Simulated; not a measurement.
Consider the redistribution: `[CH3][Sn][OH]` + `OCC[SiH2]S` → `[OH][Sn][OH]` + `CCC[SiH2]S`.

Isolated molecules relaxed with PBE0-D4/def2-TZVP; ΔE leaves out vibrations. CCSD(T)/CBS is the MP2 limit (def2-TZVPP, def2-QZVPP) plus CCSD(T) − MP2 in def2-TZVPP, frozen cores. DFT in def2-TZVPP. Elements past krypton have def2 core potentials. For Sn outer-core shells are correlated without core-valence functions, which leaves a few kJ/mol of doubt a bond. Each species was taken in one conformer, which may not be the lowest.

`[CH3][Sn][OH]`:

Z-matrix (Å, degrees):
```
C
Sn 1 2.195
H 1 1.092 2 112.6
H 1 1.095 2 109.6 3 120.9
H 1 1.095 2 109.6 3 -121.0
O 2 1.985 1 94.9 3 179.7
H 6 0.961 2 114.5 1 -0.0
```

`OCC[SiH2]S`:

```xyz
13

O     0.800   -0.343    1.425
C    -0.038    0.765    1.135
C    -0.082    0.942   -0.367
Si   -0.577   -0.633   -1.272
S     1.060   -1.961   -1.607
H     0.775   -0.514    2.369
H    -1.052    0.584    1.515
H     0.345    1.671    1.622
H     0.890    1.274   -0.743
H    -0.808    1.724   -0.616
H    -1.676   -1.286   -0.507
H    -1.076   -0.314   -2.635
H     1.440   -1.910   -0.318
```

`[OH][Sn][OH]`:

Z-matrix (Å, degrees):
```
O
Sn 1 1.987
H 1 0.960 2 116.9
O 2 1.966 1 91.9 3 180.0
H 4 0.964 2 111.9 1 0.0
```

`CCC[SiH2]S`:

Z-matrix (Å, degrees):
```
C
C 1 1.520
H 1 1.093 2 111.0
H 1 1.093 2 110.9 3 119.5
H 1 1.093 2 111.5 3 -120.3
C 2 1.526 1 112.9 3 -60.1
H 2 1.096 1 109.4 3 62.3
H 2 1.096 1 109.2 3 178.1
Si 6 1.871 2 114.3 1 178.3
H 6 1.096 2 110.2 1 -59.5
H 6 1.098 2 110.1 1 57.5
S 9 2.144 6 112.9 2 60.3
H 9 1.485 6 111.2 2 176.6
H 9 1.489 6 109.7 2 -62.1
H 12 1.344 9 94.7 6 -67.9
```

```csv
species,PBE energy (Eh)
`[CH3][Sn][OH]`,-329.97011
`OCC[SiH2]S`,-843.52893
`[OH][Sn][OH]`,-365.92956
`CCC[SiH2]S`,-807.62314
```

**Question.** Work out ΔE.

**Answer.** ΔE = (-365.92956) + (-807.62314) − (-329.97011) − (-843.52893) = -0.05366 Eh = -140.9 kJ/mol. CCSD(T)/CBS gives -146.2 kJ/mol.

Largest T1 diagnostic among the species: 0.018.

Wall-clock times of runs on species here (5 to 15 atoms): PBE0-D4/def2-TZVPP single point (4 runs), 1.4 to 3.2 s each on 2 to 4 threads, plus one NVIDIA H100 GPU for one of the runs; CCSD(T)/def2-QZVPP single point, 9 s on one NVIDIA H100 GPU, with 2 threads; CCSD(T)/def2-TZVPP single point (4 runs), 4.2 s to 3.3 min each on 2 to 4 threads, plus one NVIDIA H100 GPU for 2 of the runs; PBE0-D4/def2-TZVP vibrational analysis (2 runs), 38 to 72 s each on 2 threads. They ran on AMD EPYC 7R13 or Arm Neoverse V2 (where recorded). Some hosts and some GPUs were shared, and the program was a development build.
